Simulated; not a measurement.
Consider the ligand exchange at the Al–C bond: `[SiH3][CH2][AlH][Br]` + CH₃OH → `C[O][AlH][Br]` + `C[SiH3]`.

Computed with an electronic-structure code on PBE0-D4/def2-TZVP structures; ΔE is electronic, products minus reactants. CBS: MP2 limit from def2 TZ/QZ plus the TZ coupled-cluster correction, frozen cores. This one scheme is used for every species. DFT in def2-TZVPP. For Br outer-core shells are correlated without core-valence functions, which leaves a few kJ/mol of doubt a bond. Scalar relativity is left out up to krypton. Each species was taken in one conformer, which may not be the lowest.

Question: Is it downhill or uphill in electronic energy at CCSD(T)/CBS, and by how much? (An estimate is asked.)

Answer: the program gave: Downhill: ΔE = -124.7 kJ/mol.

Question: What do these levels give: PBE, PBE0, HF/def2-TZVPP, CCSD(T)/def2-TZVPP, MP2/CBS(def2), CCSD/CBS(def2)? (Estimate.)

Answer: the program gave: PBE -120.6, PBE0 -120.7, HF/def2-TZVPP -140.3, CCSD(T)/def2-TZVPP -126.7, MP2/CBS(def2) -126.3, CCSD/CBS(def2) -126.7 kJ/mol.

Largest T1 diagnostic among the species: 0.010.

In def2-TZVPP, CCSD(T) changes the Hartree–Fock value by +13.6 kJ/mol (the triples alone add +2.0 kJ/mol) and MP2 changes it by +11.9 kJ/mol. The D4 term adds +3.0 kJ/mol with B3LYP and +1.8 kJ/mol with PBE0; it sums over pairs of atoms, weighted by their polarisabilities, and B3LYP, whose exchange is more repulsive, gets the larger term.

B3LYP here is the variant with VWN-RPA as its local correlation; programs differ in this.

Wall-clock times of runs on species here (6 to 10 atoms): PBE0-D4/def2-TZVPP single point (4 runs), 0.7 to 3.6 s each; PBE0-D4/def2-TZVP relaxation (4 runs), 2.9 to 44 s each; PBE0-D4/def2-TZVP vibrational analysis (3 runs), 18 to 93 s each; CCSD(T)/def2-TZVPP single point (4 runs), 3.9 s to 2.7 min each. They ran on 2 to 4 threads of Arm Neoverse V1 or Arm Neoverse V2 (where recorded). Some hosts were shared, so the times are rough. The program was a development build.
